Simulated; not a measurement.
Reactions of ClF2HHfS, SMILES `[F][Hf]([F])([SH])[Cl]`.

Isolated molecules relaxed with PBE0-D4/def2-TZVP; ΔE leaves out vibrations. CBS: MP2 limit from def2 TZ/QZ plus the TZ coupled-cluster correction, frozen cores. This one scheme is used for every species. Functionals use def2-TZVPP. def2 core potentials past Kr. For Br, Cd, Ga, Hf outer-core shells are correlated without core-valence functions, which leaves a few kJ/mol of doubt a bond. Scalar relativity is left out up to krypton. One conformer a species, not always the lowest.

```
                                                                                                     reaction  ωB97X-V (kcal/mol)  ωB97M-V (kcal/mol)  B2PLYP (kcal/mol)  CCSD(T)/CBS(def2) (kcal/mol)
`[F][Hf]([F])([SH])[Cl]` + `[NH2][Hf]([OH])([OH])[F]` → `[OH][Hf]([F])([F])[SH]` + `[NH2][Hf]([OH])([F])[Cl]`                -4.4                -4.2               -4.1                          -3.8
       `[F][Hf]([F])([SH])[Cl]` + `O[SiH](O)C[SiH](O)F` → `[OH][Hf]([F])([SH])[Cl]` + `O[Si@H](F)C[Si@H](O)F`                 1.4                 1.3                0.5                           0.0
                                   `[F][Hf]([F])([SH])[Cl]` + `CB(O)S` → `[CH3][Hf]([F])([F])[Cl]` + `OB(S)S`                17.3                17.4               17.8                          17.3
                        `[F][Hf]([F])([SH])[Cl]` + `[F][GaH][Cl]` → `[F][Hf]([F])([F])[SH]` + `[Cl][GaH][Cl]`               -12.0               -11.9              -11.2                         -11.2
                        `[F][Hf]([F])([SH])[Cl]` + `C[O][Cd][OH]` → `[OH][Hf]([F])([SH])[Cl]` + `C[O][Cd][F]`                 1.7                 1.7                2.6                           1.8
           `[F][Hf]([F])([SH])[Cl]` + `C=C(S)[SiH2][SiH3]` → `[F][Hf]([F])([SH])[SH]` + `C=C(Cl)[SiH2][SiH3]`                19.9                19.8               19.9                          19.7
                                       `[F][Hf]([F])([SH])[Cl]` + `CCCBr` → `[F][Hf]([F])([Cl])[Br]` + `CCCS`               -16.1               -15.9              -15.5                         -15.8
```

Largest T1 diagnostic: 0.018, for `C[O][Cd][F]`.

Wall times of runs on species here (4 to 14 atoms): PBE0-D4/def2-TZVPP single point (21 runs), 1.7 to 7 s each on 2 to 4 threads, plus one NVIDIA H100 GPU for 2 of the runs; B97M-V/def2-TZVPP single point (13 runs), 4.3 to 15 s each on 2 to 4 threads; PBE0-D4/def2-TZVP relaxation (21 runs), 10 s to 2.4 min each on 2 to 4 threads, plus one NVIDIA H100 GPU for 5 of the runs; PBE0-D4/def2-TZVP vibrational analysis (13 runs), 30 s to 2.4 min each on 2 to 4 threads, plus one NVIDIA H100 GPU for 2 of the runs. They ran on various AMD EPYC, Arm Neoverse and Intel Xeon processors (where recorded). Some hosts and some GPUs were shared with other jobs. The program was a development build.
